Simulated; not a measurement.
# One elementary step

Start structure (CH$_{8}$GeS, closed shell), relaxed at PBE0-D4/def2-TZVP:

| atom | x (Å) | y (Å) | z (Å) |
| --- | --- | --- | --- |
| Ge1 | -0.6420 | -0.7228 | -0.2069 |
| S2 | 1.4418 | -1.5226 | -0.1452 |
| H3 | -1.5350 | -1.6917 | -1.0048 |
| H4 | -1.1820 | -0.6052 | 1.2304 |
| C5 | -0.5068 | 1.0127 | -1.0741 |
| H6 | 1.4915 | 0.7647 | 2.0137 |
| H7 | 1.2607 | 1.3703 | 2.3868 |
| H8 | 1.1180 | -2.6427 | 0.5208 |
| H9 | -1.4953 | 1.4671 | -1.1550 |
| H10 | 0.1379 | 1.6708 | -0.4911 |
| H11 | -0.0885 | 0.8993 | -2.0746 |

The step: CH₆GeS ([CH3][GeH2][SH]) + H₂ → CH₆Ge ([CH3][GeH3]) + H₂S; bonds formed: Ge1–H7, S2–H6; bonds broken: Ge1–S2, H6–H7. Basis: def2-TZVPP and def2-QZVPP; cores frozen in the correlated methods. Filled d shells of the heavier atoms are correlated. The def2 sets are not built for correlating such inner shells, so the correlated values are less sure here. Extrapolation: Hartree–Fock as exp(−7.88 √X), correlation as X^−2.97. Energies below are by CCSD(T) at an estimated basis limit (MP2 extrapolated from triple and quadruple zeta, plus CCSD(T) − MP2 in triple zeta).

**Question.** What are the electronic barrier and the energy of the step, from the start structure to the end structure? (Judge from chemistry; the value comes from the calculation.)

**Answer.** Computed: Barrier 2.619 eV; step energy 0.258 eV (uphill); reverse barrier, their difference, 2.361 eV. Barrier and step energy count from the start structure, the reverse barrier from the end structure.

The saddle point: One imaginary mode of 1277i cm⁻¹.
```tsv
pair	start (Å)	saddle (Å)	end (Å)
Ge1–H7	3.84	1.86	1.54
S2–H6	3.15	1.77	1.34
Ge1–S2	2.23	2.67	4.01
H6–H7	0.75	0.94	2.79
```

Zero-point energy (harmonic, PBE0-D4): ZPE is 1.998 eV at the start and 2.002 eV at the saddle, so the barrier goes from 2.619 to 2.623 eV.

No T1 diagnostic of these runs exceeds 0.013.

Labels in which every atom is bracketed show which atoms are joined, not bond orders.

For scale, one of the runs: CCSD(T)/def2-TZVPP, 233 basis functions, launched by `dft run in.yaml --threads 4 --pin off --events-out ev --progress --plain --max-ram 9574MiB`. Time: 84 s of wall clock on 4 CPU threads of an Arm Neoverse V2; the host was shared. Peak host memory: 4 GiB.
